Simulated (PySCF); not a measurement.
H₅BClNO₂, singlet, at the geometry of the source list. Base run: PySCF with CAMB3LYP/6-31G, polarisability.

The PySCF input:
```python
from pyscf import gto, scf, dft
from pyscf.prop import polarizability

mol = gto.M(
    atom='''
B    -0.482800    0.487100    0.404100
Cl   -0.136700    2.203200    0.108800
O    -0.063900    0.039500    1.632200
H    -0.266600   -0.871000    1.848100
O    -1.594600    0.009100   -0.247100
H    -2.010000   -0.761400    0.135300
N     0.961700   -0.226000   -0.805300
H     1.188200   -1.210100   -0.740600
H     1.778700    0.334900   -0.600700
H     0.626100   -0.005300   -1.734800
''',
    basis='6-31g',
    charge=0,
    spin=0,
    verbose=4,
)

mf = dft.RKS(mol)
mf.xc = 'camb3lyp'
mf.kernel()
alpha = mf.Polarizability().polarizability()[2, 2]
print('alpha_zz =', alpha)
```

Variants of this job, named by their change:

| change | alpha_zz (bohr³) | basis functions | core-seconds (rough) |
|---|---|---|---|
| base | 27.32 | 59 | 30 |
| finite field (a.u.) = 0.05; conv_tol = 1e-11 | 27.69 | 59 | 60 |
| basis = def2-SVP | (withheld) | (withheld) | 50 |
| finite field (a.u.) = 0.001; conv_tol = 1e-11 | 27.32 | 59 | 40 |
| basis = 6-31G* | 30.51 | 84 | 60 |
| finite field (a.u.) = 0.02; conv_tol = 1e-11 | 27.37 | 59 | 60 |
| finite field (a.u.) = 0.005; conv_tol = 1e-11 | 27.32 | 59 | 40 |
| functional = pbe0 | 27.82 | 59 | 20 |
| finite field (a.u.) = 0.001; conv_tol = 1e-6 | 27.33 | 59 | 20 |
| basis = STO-3G | 14.52 | 34 | 10 |
| basis = 6-31+G* | 41.27 | 104 | 90 |
| functional = lda,vwn | (withheld) | 59 | 7 |

Q: Some entries are withheld; supply them.

A: 
- basis = def2-SVP, alpha_zz (bohr³): 31.61
- basis = def2-SVP, basis functions: 99
- functional = lda,vwn, alpha_zz (bohr³): 29.59

Finite-field rows take the second difference of the energy in a field along z; a small field with loose convergence shows SCF noise divided by the square of the field, and a large one adds hyperpolarisability.
